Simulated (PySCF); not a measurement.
In(H)(OH)2(SH2) (H₅InO₂S), SMILES S.[OH][InH][OH] (of its parts, which are bonded in the computed structure), neutral, multiplicity 1.

The structure is a stationary point at B3LYP-D3(BJ)/def2-SVP. The structure was generated by enumeration; whether it is a known compound was not checked. The def2 effective core potentials stand for the cores of In; spin–orbit coupling is left out. The values are those of a single conformer.

Level of theory: r2SCAN/def2-TZVP (PySCF).

Symmetry labels are those of the subgroup Cs that the program uses (full group Cs).

Computed valence orbital energies around the gap with their symmetry:
```
orbital  symmetry  energy (eV)
-------  --------  -----------
HOMO−7         A"       -10.44
HOMO−6         A'       -10.09
HOMO−5         A'        -9.63
HOMO−4         A'        -7.80
HOMO−3         A"        -7.54
HOMO−2         A'        -7.26
HOMO−1         A"        -6.70
HOMO           A'        -6.65
LUMO           A'        -1.28
LUMO+1         A'        -0.81
LUMO+2         A"        -0.32
LUMO+3         A"        -0.20
```
